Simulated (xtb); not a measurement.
Here is a job for xtb.
```
$ xtb mol.xyz --gfn 2 --alpb hexane --json

# file mol.xyz
21

C      1.86446653     1.29407804     0.80317924
C      1.50690558    -0.17259937     0.65139770
C      2.68489215    -0.99790827     0.16360737
Se    -0.00341687    -0.41315183    -0.64432887
C     -1.48670476     0.35052891     0.47190419
C     -1.91146264     1.70546761    -0.06583612
C     -2.64416304    -0.63203627     0.51247011
H      2.19116429     1.70310963    -0.15088233
H      2.67491464     1.40507664     1.52279648
H      1.01422512     1.87378939     1.15742322
H      1.13115908    -0.57491929     1.59824306
H      2.40312917    -2.04381665     0.05518323
H      3.50766455    -0.92945013     0.87370971
H      3.02915302    -0.63217163    -0.80266792
H     -1.04753119     0.45505650     1.46887565
H     -1.06670254     2.38915777    -0.11779913
H     -2.32805585     1.59998211    -1.06575793
H     -2.67131268     2.14223315     0.58145157
H     -2.31920383    -1.59481014     0.90161164
H     -3.04810621    -0.78347580    -0.48724072
H     -3.43792651    -0.24778338     1.15189977
```

**Question.** What does this run give for the partial charges in atom order, HOMO-LUMO gap, dipole moment, total energy?

**Answer.** 
```json
{
  "partial_charges_in_atom_order": "C1 -0.10, C2 0.03, C3 -0.10, Se4 -0.30, C5 0.03, C6 -0.10, C7 -0.10, H8 0.05, H9 0.04, H10 0.04, H11 0.04, H12 0.05, H13 0.05, H14 0.05, H15 0.04, H16 0.05, H17 0.05, H18 0.04, H19 0.05, H20 0.05, H21 0.04",
  "HOMO-LUMO gap": "3.89 eV",
  "dipole_moment": "2.74 D",
  "total_energy": "-23.1661 Eh"
}
```
